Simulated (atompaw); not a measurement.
**promethium: PAW (atompaw) pseudisation with PBE, scalar-relativistic reference atom.**

* Element: promethium (Pm)
* Generator: atompaw 4.2.0.5
* Type: PAW
* Functional: PBE
* Relativity: scalar-relativistic
* Frozen core: [Kr] 4d10 5s2
* Valence charge: 13
* Reference configuration: 4f5 5p6 5d0 6s2 6p0
* Partial waves: 6s (bound): rc 3.00 bohr; 6s channel at 0.25 Ry: rc 3.00 bohr; 5p (bound): rc 2.95 bohr; 6p (bound, empty): rc 3.00 bohr; 5d (bound, empty): rc 3.00 bohr; 5d channel at 2.95 Ry: rc 3.00 bohr; 4f (bound): rc 1.40 bohr; 4f channel at 1.8 Ry: rc 1.40 bohr
* Local potential: bessel scheme, radius 2.70 bohr
* Core correction: smooth core density matched at 2.80 bohr
* Augmentation charge: besselshape compensation charge, radius 2.45 bohr; PAW radius 3.00 bohr; waves and projectors: custom polynom2 7 10 vanderbiltortho

(1) Estimate the cutoffs (Ry, on a coarse ladder) from which the occupation-weighted sum of valence levels, in a spherical-Bessel basis at the reference potential, stays within 10 and 1 mRy of its value at 400 Ry.

(2) What does a ghost test show?

(3) Is the overlap operator S = 1 + Σ q|β⟩⟨β| positive definite (Bessel basis up to 400 Ry)?

(4) Which valence shell sets the plane-wave cutoff?

## Answers

(1) over 300 Ry and over 300 Ry.

(2) Ghost state, extra bound levels that the all-electron valence spectrum of the same l lacks: s at -16.7 eV. A true bound ghost makes a file unfit for plane-wave use.

(3) Yes: its lowest eigenvalue is 0.34 (s channel).

(4) 4f: its level needs over 300 Ry to come within 1 mRy, against 25 Ry for 5p.

Run time: the atompaw run behind this took 24 s (wall time) on one thread (processor not recorded).
